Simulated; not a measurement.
Cost and result up the ladder for Co tetraethynylporphyrin (C₂₈H₁₂CoN₄) (45 atoms). Total charge 0; doublet. Geometry: PBE-D4/def2-SVP.

Cartesian coordinates in Å:
```
C 5.012 -3.099 -1.593
C 4.004 -2.479 -1.273
C 2.831 -1.755 -0.901
C 2.810 -0.363 -1.090
C 3.923 0.363 -1.645
C 3.548 1.678 -1.681
C 2.212 1.735 -1.146
N 1.755 0.480 -0.781
C 1.494 2.937 -1.025
C 2.111 4.151 -1.453
C 2.644 5.192 -1.822
C 0.192 2.989 -0.499
C -0.547 4.219 -0.370
C -1.758 3.888 0.172
C -1.741 2.460 0.365
N -0.542 1.905 -0.047
C -2.831 1.756 0.906
C -4.001 2.482 1.280
C -5.007 3.106 1.600
C -2.811 0.363 1.091
C -3.926 -0.364 1.643
C -3.552 -1.679 1.675
C -2.215 -1.736 1.142
N -1.757 -0.480 0.781
C -1.497 -2.938 1.021
C -2.114 -4.153 1.446
C -2.642 -5.198 1.812
C -0.193 -2.989 0.499
C 0.547 -4.219 0.373
C 1.759 -3.887 -0.166
C 1.742 -2.460 -0.360
N 0.542 -1.904 0.049
H 5.901 -3.645 -1.876
H 4.864 -0.099 -1.961
H 4.108 2.550 -2.034
H 3.115 6.109 -2.147
H -0.164 5.201 -0.665
H -2.604 4.534 0.428
H -5.894 3.656 1.882
H -4.866 0.098 1.960
H -4.114 -2.552 2.023
H -3.107 -6.118 2.135
H 0.163 -5.201 0.667
H 2.606 -4.534 -0.418
Co -0.001 0.000 0.001
```

The program on 2 threads of AMD EPYC 7R13 on a shared host and a share (18 GiB) of an NVIDIA H100 80GB HBM3. Times are rough, and most runs start from the orbitals of an earlier one. PBE0-D4/def2-SVP serves as the yardstick here, not as an exact answer. Differences are given only for rows in sets of like size (and for xTB, whose basis is part of the method), since another set adds its own error. Binding counts from free atoms at the same level (C triplet, N quartet, H doublet, Co quartet; other spins of the atoms weren't run), without zero-point energy or a counterpoise term.

The 6-31G sets use Cartesian d functions. B3LYP takes the VWN-RPA correlation. Single mean-field runs in def2-SVP, def2-mTZVP are fitted with def2-universal-jkfit.

Run but left out: HF/STO-3G, HF/6-31G, LC-ωPBE/def2-SVP, MP2/def2-SVP (⟨S²⟩ 1.26 to 6.68, where a pure state has 0.75).

```csv
level,functions,wall time
B3LYP-D4/def2-SVP,539,13 s
PBE-D4/def2-SVP (with forces),539,20 s
PBE0-D4/def2-SVP,539,23 s
B3LYP-D4/6-31G,341,23 s
r2SCAN-D4/def2-SVP,539,24 s
r2SCAN-D4/def2-mTZVP,677,25 s
```

**Question.** Estimate what each level gives for the binding energy per atom (eV).

**Answer.** 
| level | binding energy per atom (eV) | difference from PBE0-D4/def2-SVP (eV) |
| --- | --- | --- |
| B3LYP-D4/def2-SVP | 5.66 | -0.12 |
| PBE-D4/def2-SVP (with forces) | 5.98 | 0.20 |
| PBE0-D4/def2-SVP | 5.78 | 0.00 |
| B3LYP-D4/6-31G | 5.42 | – |
| r2SCAN-D4/def2-SVP | 5.71 | -0.07 |
| r2SCAN-D4/def2-mTZVP | 5.56 | – |
